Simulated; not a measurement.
Coulomb parameter of the 5f shell of the neptunium ion Np+ in the model configuration [Rn] 5f4 6d1 7s1, as a second difference U = [E(n + 0.5) + E(n - 0.5) - 2 E(n)] / (0.5)^2 with all orbitals relaxed. "Bare": the charge of the atom changes with n. "Screened": the 6d shell takes up the change at fixed total charge, which measures U(5f,5f) + U(6d,6d) - 2 U(5f,6d). Calculated with a radial shooting solver on a logarithmic mesh with Libxc functionals: scalar-relativistic Kohn-Sham, PBE, spin-unpolarised, spherical densities, finite nucleus; Fermi nuclear charge, rms radius 5.7436 fm. Estimate both.

Answer. U(bare) = 11.135 eV, U(screened by 6d) = 2.191 eV, against the Slater integral F0(5f,5f) = 17.905 eV with frozen orbitals.

Timing: 5 timed runs behind this took 0.2 to 0.22 s of wall time each (median 0.21 s), on one thread (processor not recorded).
